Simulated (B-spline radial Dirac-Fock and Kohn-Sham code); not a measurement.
Calculated with a radial B-spline solver, using relaxed Dirac-Fock hole states (ΔSCF) with Breit and QED corrections and a finite nucleus. The model has no electron correlation.

Question: Identify the element and charge state from the binding energies below (tabulated ground configuration; the least bound level is included).

| level | binding energy (eV) |
| --- | --- |
| L1 | 4774.7 |
| L3 | 4203.1 |
| M3 | 837.6 |
| M4 | 606.5 |
| M5 | 597.1 |
| N3 | 174.6 |
| N5 | 97.92 |

Answer: Sb⁵⁺: Z = 51 with 46 electrons, [Kr] 4d10.

Question: Identify the element and charge state from the binding energies below (tabulated ground configuration; the least bound level is included).

```
level  binding energy (eV)
   1s             154629.4
2p1/2              30748.4
3p1/2               9076.9
3d3/2               6773.7
4d3/2               2700.2
4d5/2               2617.4
4f7/2               2168.6
```

Answer: Lr⁴³⁺: Z = 103 with 60 electrons, [Kr] 4d10 4f14. The hydrogen-like estimate √(E/Ry) = 106.6 for the K level lies 3.6 above Z (screening lowers it, relativity raises it); the outermost level, at 2168.6 eV, points to the charge.

Question: Identify the element and charge state from the binding energies below (tabulated ground configuration; the least bound level is included).

```tsv
level	binding energy (eV)
L2	11598.3
M1	2880.8
M2	2632.1
O1	134.8
O3	90.53
N6	87.47
O4,5	49.06
```

Answer: W⁴⁺: Z = 74 with 70 electrons, [Xe] 4f14 5d2.

Question: Identify the element and charge state from the binding energies below (tabulated ground configuration; the least bound level is included).

| level | binding energy (eV) |
| --- | --- |
| 1s | 126923.3 |
| 2s | 31521.9 |
| 2p | 28434.0 |

Answer: U⁸⁶⁺: Z = 92 with 6 electrons, [He] 2s2 2p2. The hydrogen-like estimate √(E/Ry) = 96.6 for the K level lies 4.6 above Z (screening lowers it, relativity raises it); the outermost level, at 28434.0 eV, points to the charge.

Question: Identify the element and charge state from the binding energies below (tabulated ground configuration; the least bound level is included).

| level | binding energy (eV) |
| --- | --- |
| K | 164735.7 |
| L2 | 34865.2 |
| L3 | 27379.3 |
| M1 | 12307.4 |
| M2 | 11854.5 |
| N2 | 5536.1 |
| N4,5 | 4550.7 |

Answer: Db⁶⁵⁺: Z = 105 with 40 electrons, [Kr] 4d4. The hydrogen-like estimate √(E/Ry) = 110.0 for the K level lies 5.0 above Z (screening lowers it, relativity raises it); the outermost level, at 4550.7 eV, points to the charge.
